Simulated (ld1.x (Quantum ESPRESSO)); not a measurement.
Eu RRKJ: all-electron and pseudo phase curves

Eu, norm-conserving RRKJ (Kleinman–Bylander form), made with ld1.x (Quantum ESPRESSO) 7.5 (LDA (PZ), scalar-relativistic). Core [Kr] 4d10 4f7, reference 5s2 5p6 5d0 6s2 6p0. Waves: 5s (bound): rc 2.15 bohr; 5p (bound): rc 2.25 bohr; 5d (bound, empty): rc 3.65 bohr. Local part: all-electron potential smoothed inside 3.65 bohr (lloc = -1). Core correction: a·sin(br)/r model core, default radius (core density twice the valence density).

Occupied shells without a wave of their own: 6s. They enter only through the test configuration that unscreens the potential, and ld1.x also counts them in the model core charge.

The phase is arctan(r·u′/u) with u = r·R(r), unwrapped; energies in Ry, scanned from -5 to 5 Ry. A pole is an energy at which the radial function vanishes at the test radius. The pseudo phase is shifted by a multiple of π to meet the all-electron one at the reference energy, and phase errors are pseudo minus all-electron; the curves can meet again beyond the range given. Levels narrower than the energy grid can be missing from the lists of poles.

```json
{"channel": "s", "radius (bohr)": "3.96", "reference energy (Ry)": "-3.29", "poles, all-electron": "0.59, 4.54", "poles, pseudo": "0.77, 4.16", "unbroken range about the reference energy with phases within 0.05 rad": "below -0.7", "phase error 1 Ry above the reference energy (rad)": "+0.001"}
{"channel": "p", "radius (bohr)": "3.96", "reference energy (Ry)": "-1.75", "poles, all-electron": "-1.74, 1.34", "poles, pseudo": "-1.74, 1.58", "unbroken range about the reference energy with phases within 0.05 rad": "below -0.3", "phase error 1 Ry above the reference energy (rad)": "+0.008"}
{"channel": "d", "radius (bohr)": "3.96", "reference energy (Ry)": "-0.13", "poles, all-electron": "0.15, 2.80", "poles, pseudo": "0.15, 3.32", "unbroken range about the reference energy with phases within 0.05 rad": "below 0.7", "phase error 1 Ry above the reference energy (rad)": "+0.083"}
```

The potential misses its own reference levels by up to 0.5 eV. ld1.x takes every shell without a wave as core, so the model core holds the 6s electrons as well and exchange and correlation see them twice. This cancels in the reference configuration, but the file is broken for other ones, and its errors say nothing about a proper core correction.

Phases in the d channel:

```tsv
E (Ry)	all-electron	pseudo
-5.00	1.457	1.457
-4.74	1.454	1.454
-4.48	1.450	1.450
-4.22	1.447	1.447
-3.96	1.442	1.442
-3.70	1.438	1.438
-3.44	1.433	1.433
-3.18	1.427	1.427
-2.92	1.421	1.421
-2.66	1.413	1.413
-2.40	1.404	1.405
-2.14	1.394	1.394
-1.88	1.381	1.381
-1.62	1.365	1.365
-1.36	1.344	1.344
-1.10	1.313	1.314
-0.84	1.264	1.266
-0.58	1.166	1.169
-0.32	0.801	0.806
-0.06	-1.178	-1.177
0.20	-1.615	-1.607
0.46	-1.763	-1.746
0.72	-1.911	-1.868
0.98	-2.201	-2.060
1.24	-3.129	-2.546
1.50	-4.132	-3.654
1.76	-4.435	-4.246
2.02	-4.559	-4.453
2.28	-4.628	-4.553
2.54	-4.675	-4.613
2.80	-4.712	-4.654
3.06	-4.745	-4.686
3.32	-4.777	-4.712
3.58	-4.812	-4.736
3.84	-4.858	-4.760
4.10	-4.926	-4.784
4.36	-5.056	-4.812
4.62	-5.426	-4.848
4.88	-6.713	-4.899
```

Cost: the run behind this took 2.9 s of wall time on one thread (processor not recorded).
